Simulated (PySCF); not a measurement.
Cartesian coordinates in Å; atom numbers follow the order of the lines, from 1:
```xyz
16

Cu    0.027   -0.018   -2.329
As   -0.033    0.029   -0.075
C    -1.147   -1.291    0.816
C     1.659   -0.231    0.844
C    -0.662    1.670    0.753
H    -1.091   -1.179    1.909
H    -0.811   -2.298    0.532
H    -2.187   -1.167    0.486
H     2.079   -1.205    0.558
H     2.361    0.554    0.531
H     1.525   -0.193    1.935
H    -0.013    2.501    0.443
H    -1.684    1.881    0.408
H    -0.653    1.585    1.849
O     0.033    0.023   -4.115
H     0.562   -0.695   -4.476
```

Geometry: PBE0-D3(BJ)/def2-SVP; GIAO shifts from PySCF 2.14, gas phase, non-relativistic, averaged over equivalent atoms.

At PBE0/pcSseg-1 (pcSseg-2 on Cu) (232 basis functions, 67 s wall time on 1 thread of an Intel Xeon Platinum 8375C, shared host):
| atoms | δ (ppm) |
| --- | --- |
| As2 | 517.1 |
| C3/C4/C5 | 14.1 |
| H6/H7/H8/H9/H10/H11/H12/H13/H14 | 1.09 |
| H16 | -0.35 |
| O15 | -0.4 |

Chemical shifts δ = σref − σ; 75As (σ = 1910.42 ppm) against AsH3; TMS for 13C (σ = 184.41 ppm) and 1H (σ = 31.27 ppm); 17O (σ = 334.56 ppm) vs H2O, all at this level.

Task: What do these become at PBE/pcSseg-1 (pcSseg-2 on Cu)?

Result: 
```json
{"atoms": "As2", "δ at PBE/pcSseg-1 (pcSseg-2 on Cu)": "549.7", "change": "+32.6"}
{"atoms": "C3/C4/C5", "δ at PBE/pcSseg-1 (pcSseg-2 on Cu)": "16.3", "change": "+2.2"}
{"atoms": "H6/H7/H8/H9/H10/H11/H12/H13/H14", "δ at PBE/pcSseg-1 (pcSseg-2 on Cu)": "1.11", "change": "+0.02"}
{"atoms": "H16", "δ at PBE/pcSseg-1 (pcSseg-2 on Cu)": "0.64", "change": "+0.99"}
{"atoms": "O15", "δ at PBE/pcSseg-1 (pcSseg-2 on Cu)": "37.4", "change": "+37.8"}
```

Referencing at the same level of theory: AsH3 for 75As (σ = 1871.14 ppm); TMS for 13C (σ = 180.03 ppm), 1H (σ = 31.20 ppm); H2O for 17O (σ = 334.63 ppm).

The largest change is at O15 (oxygen bonded to Cu, H). Cost: 232 basis functions, 89 s wall time on 1 thread of an Intel Xeon Platinum 8375C, shared host.

Relativistic effects, spin–orbit coupling among them, are left out; they matter for As and for the light atoms bonded to it. Experimental scales use liquid or dissolved standards, which lie at an offset from isolated H2O (liquid H2O: subtract about 36 ppm).
